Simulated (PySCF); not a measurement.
Screening by computed properties: pick the candidate that meets the target.

Species are written as SMILES; each is one conformer at its optimised geometry, gas phase (atoms past krypton carry core potentials, spin–orbit coupling is left out); the electronic structure was computed with PySCF and density fitting.

The conformers computed, where there is a choice (atom-mapped SMILES and torsion angles):
- `[O:1]=[CH:2][O:3][C:4]1=[CH:5][SiH2:6][CH:7]=[CH:8]1`: O1–C2–O3–C4 0°, C2–O3–C4–C5 0°

Question: Wanted: static isotropic polarisability below 60 au (PBE0/def2-SVPD) and lowest singlet excitation above 9 eV (TDDFT PBE0/def2-SVPD), at PBE0-D3(BJ)/def2-SVP geometries. Which candidate meets both?
A. `C1[SiH2]C=CC=1OC=O`
B. `[CH3][Sb]([CH3])([CH3])->[Ga]([F])([F])[F]`
C. `CC(F)(F)F`
D. `C[Te](C)->[Fe](<-[C-]#[O+])(<-[C-]#[O+])(<-[C-]#[O+])<-[C-]#[O+]`

Answer: C. Computed values:
| species | static isotropic polarisability | lowest singlet excitation |
| --- | --- | --- |
| CC(F)(F)F | 29.3 au | 10.51 eV |
| C1[SiH2]C=CC=1OC=O | 89.9 au | 4.36 eV |
| [CH3][Sb]([CH3])([CH3])->[Ga]([F])([F])[F] | 104.4 au | 6.66 eV |
| C[Te](C)->[Fe](<-[C-]#[O+])(<-[C-]#[O+])(<-[C-]#[O+])<-[C-]#[O+] | 153.3 au | 3.22 eV |

Cost: 4 timed runs behind this (TDDFT PBE0/def2-SVPD; inputs of 8 to 18 atoms) took 32 s to 4.3 min of wall time each, on one thread of Arm Neoverse V2 or Intel Xeon at 2.5 GHz (where recorded). Some hosts were shared, so the times are rough.
